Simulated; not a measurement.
**Molecular dynamics of CH9BSSi2**

input.yaml

```yaml
crystal:
  periodic: [false, false, false]
  atoms:
    - { symbol: B, position_ang: [-0.81416, 1.486808, 1.524295] }
    - { symbol: Si, position_ang: [-1.354489, 0.485845, -0.05182] }
    - { symbol: S, position_ang: [-1.22743, 1.618353, -1.853991] }
    - { symbol: Si, position_ang: [-0.062821, -1.372974, -0.104628] }
    - { symbol: C, position_ang: [1.730304, -0.952562, -0.443048] }
    - { symbol: H, position_ang: [0.068582, 2.259035, 1.488055] }
    - { symbol: H, position_ang: [-1.31179, 1.30027, 2.57011] }
    - { symbol: H, position_ang: [-2.732148, 0.056178, 0.040436] }
    - { symbol: H, position_ang: [0.038935, 2.033391, -1.617342] }
    - { symbol: H, position_ang: [-0.532896, -2.274134, -1.132323] }
    - { symbol: H, position_ang: [-0.148217, -2.073014, 1.157357] }
    - { symbol: H, position_ang: [2.342679, -1.857786, -0.496736] }
    - { symbol: H, position_ang: [2.148917, -0.316241, 0.34243] }
    - { symbol: H, position_ang: [1.841635, -0.422368, -1.393995] }
basis:
  gaussian: { orbitals: STO-3G }
hamiltonian:
  xc: pbe0
  dispersion: d4
md:
  timestep: 0.5
  n_steps: 480
  ensemble: nve_milne
  temperature: 1000.0
  initial_velocities: maxwell_boltzmann
  seed: 844593
  masses: [{ species: H, mass: 10.0 }]
scf:
  lower_state_search: "off"
```

Run as:

```bash
$ dft run input.yaml --threads 1 --pin off --max-ram 2048MiB --backend cpu --events-out ev --progress --plain --runs-dir out
```

It starts from a relaxed structure.

Output, in part (step lines, the closing report, with atoms numbered from 0):

```
md step     0: t =     0.00 fs  T =  1000.0 K  F+E_penalty+E_count = -28115.34429642 eV  E_kin = 1.551120 eV  conserved = -28113.79317644 eV  (12 SCF iters)
md step     1: t =     0.50 fs  T =   993.7 K  F+E_penalty+E_count = -28115.33450980 eV  E_kin = 1.541329 eV  conserved = -28113.79318101 eV  (18 SCF iters)
md step     2: t =     1.00 fs  T =   974.9 K  F+E_penalty+E_count = -28115.30532993 eV  E_kin = 1.512172 eV  conserved = -28113.79315797 eV  (18 SCF iters)
md step     3: t =     1.50 fs  T =   944.3 K  F+E_penalty+E_count = -28115.25786575 eV  E_kin = 1.464690 eV  conserved = -28113.79317531 eV  (18 SCF iters)
md step     4: t =     2.00 fs  T =   903.3 K  F+E_penalty+E_count = -28115.19424562 eV  E_kin = 1.401084 eV  conserved = -28113.79316200 eV  (18 SCF iters)
md step     5: t =     2.50 fs  T =   853.8 K  F+E_penalty+E_count = -28115.11753831 eV  E_kin = 1.324379 eV  conserved = -28113.79315905 eV  (18 SCF iters)
md step     6: t =     3.00 fs  T =   798.4 K  F+E_penalty+E_count = -28115.03159177 eV  E_kin = 1.238417 eV  conserved = -28113.79317507 eV  (12 SCF iters)
md step     7: t =     3.50 fs  T =   739.9 K  F+E_penalty+E_count = -28114.94078338 eV  E_kin = 1.147619 eV  conserved = -28113.79316476 eV  (12 SCF iters)
[... lines left out ...]
md step   477: t =   238.50 fs  T =   668.3 K  F+E_penalty+E_count = -28114.82983219 eV  E_kin = 1.036621 eV  conserved = -28113.79321077 eV  (12 SCF iters)
md step   478: t =   239.00 fs  T =   638.1 K  F+E_penalty+E_count = -28114.78294082 eV  E_kin = 0.989740 eV  conserved = -28113.79320066 eV  (12 SCF iters)
md step   479: t =   239.50 fs  T =   611.1 K  F+E_penalty+E_count = -28114.74114305 eV  E_kin = 0.947936 eV  conserved = -28113.79320659 eV  (12 SCF iters)
md step   480: t =   240.00 fs  T =   588.4 K  F+E_penalty+E_count = -28114.70587302 eV  E_kin = 0.912662 eV  conserved = -28113.79321073 eV  (12 SCF iters)
Total energy: -28114.70589247 eV, -1033.1963847162 hartree
Atom 0 at    -0.983611     1.923140     0.778929 Å, force    -0.148398    -2.464773     0.620948 eV/Å
Atom 1 at    -1.411571     0.092917     0.206334 Å, force    -0.259446     1.563609     0.087531 eV/Å
Atom 2 at    -1.198990     2.024062    -0.992117 Å, force    -2.946521    -0.690153    -3.922611 eV/Å
Atom 3 at     0.001024    -1.564430    -0.195925 Å, force     1.284717    -2.497790     0.060568 eV/Å
Atom 4 at     1.814910    -0.934282    -0.578693 Å, force     0.398818    -3.776692     2.134394 eV/Å
Atom 5 at     0.076544     2.116514     0.882850 Å, force     2.879988     0.535600     1.777067 eV/Å
Atom 6 at    -1.779805     2.518125     1.215923 Å, force    -1.788613     1.485095     1.962049 eV/Å
Atom 7 at    -2.777971    -0.282877    -0.099280 Å, force     0.018832     0.060191     0.013775 eV/Å
Atom 8 at     0.020457     1.922674    -1.453930 Å, force     1.846324    -0.263618    -0.374804 eV/Å
Atom 9 at    -0.411018    -2.619969    -1.152832 Å, force     0.053701     1.073001     0.056685 eV/Å
Atom 10 at    -0.091286    -2.455511     1.066622 Å, force     0.594503     1.609853    -1.412759 eV/Å
Atom 11 at     2.589266    -1.795166    -0.713323 Å, force    -1.980698     1.283288     0.484870 eV/Å
Atom 12 at     2.068328    -0.497022     0.412067 Å, force     0.468227     0.725878    -1.182687 eV/Å
Atom 13 at     1.992567    -0.354528    -1.463227 Å, force    -0.421434     1.356510    -0.305025 eV/Å
Dipole moment:     0.156216    -0.358504    -0.504702 e Å
```

The steps, from the saved trajectory:

```csv
time (fs),T (K),potential energy less start (eV),conserved less start (meV/atom)
0.0,1000,0.000,0.00
8.0,447,0.858,0.00
16.0,446,0.859,0.00
24.0,520,0.744,0.00
32.0,504,0.769,0.00
40.0,507,0.765,0.00
48.0,515,0.753,0.00
56.0,505,0.767,0.00
64.0,561,0.681,0.00
72.0,420,0.900,0.00
80.0,578,0.655,0.00
88.0,475,0.814,0.00
96.0,351,1.006,0.00
104.0,564,0.676,0.00
112.0,476,0.813,0.00
120.0,608,0.608,0.00
128.0,422,0.897,0.00
136.0,410,0.916,0.00
144.0,574,0.660,0.00
152.0,429,0.886,0.00
160.0,589,0.638,0.00
168.0,542,0.710,0.00
176.0,430,0.885,0.00
184.0,651,0.541,0.00
192.0,684,0.490,0.00
200.0,541,0.712,0.00
208.0,661,0.525,0.00
216.0,837,0.253,0.00
224.0,1301,-0.467,0.00
232.0,1035,-0.055,0.00
240.0,588,0.638,0.00
```

The run went to its last step. The conserved energy stayed within 0.0031 meV per atom of its start (net change -0.0025 meV per atom), so the integration is sound. A run of 0.24 ps of so small a system gives no equilibrium averages. Limits of this set-up: minimal basis.

Joined: B1–S3 3.41 → 1.79 Å. Pairs count as bonded within 1.25 times the sum of covalent radii (0.12 Å more for H–H).

Last frame:

```xyz
14
Properties=species:S:1:pos:R:3
B -0.984 1.923 0.779
Si -1.412 0.093 0.206
S -1.199 2.024 -0.992
Si 0.001 -1.564 -0.196
C 1.815 -0.934 -0.579
H 0.076 2.116 0.883
H -1.780 2.518 1.216
H -2.778 -0.283 -0.099
H 0.021 1.923 -1.454
H -0.411 -2.620 -1.153
H -0.091 -2.455 1.067
H 2.589 -1.795 -0.713
H 2.068 -0.497 0.412
H 1.993 -0.354 -1.463
```

Time of the run: 17 min on 1 thread of Arm Neoverse V2 (shared host), peak memory 0.1 GiB.
